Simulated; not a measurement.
The same substitution along the group O, S, Se.

Computed with an electronic-structure code on PBE0-D4/def2-TZVP structures; ΔE is electronic, products minus reactants. CCSD(T)/CBS is the MP2 limit (def2-TZVPP, def2-QZVPP) plus CCSD(T) − MP2 in def2-TZVPP, frozen cores. This one scheme is used for every species. Functionals use def2-TZVPP. For Br, Se outer-core shells are correlated without core-valence functions, which leaves a few kJ/mol of doubt a bond. Scalar relativity is left out up to krypton. One conformer a species, not always the lowest.

| reaction | CCSD/CBS(def2) (kcal/mol) | B2PLYP (kcal/mol) |
| --- | --- | --- |
| `C=C(O)[SiH3]` + HBr → `C=C([SiH3])Br` + H₂O | -7.1 | -5.3 |
| `C=C([SiH3])S` + HBr → `C=C([SiH3])Br` + H₂S | 1.2 | 1.4 |
| `C=C([SiH3])[SeH]` + HBr → `C=C([SiH3])Br` + H₂Se | 2.8 | 2.5 |

(1) Give the CCSD(T)/CBS values in the same order. (Estimate.)

Largest T1 diagnostic: 0.013, for `C=C(O)[SiH3]`.

Answers

(1) The program gave: -7.5, 1.4, 3.0 kcal/mol.

Wall times of runs on species here: CCSD(T)/def2-TZVPP single point (8 runs), 0.3 s to 2.8 min each. They ran on 2 to 4 threads of various AMD EPYC and Arm Neoverse processors (where recorded). Some shared hosts; development build.
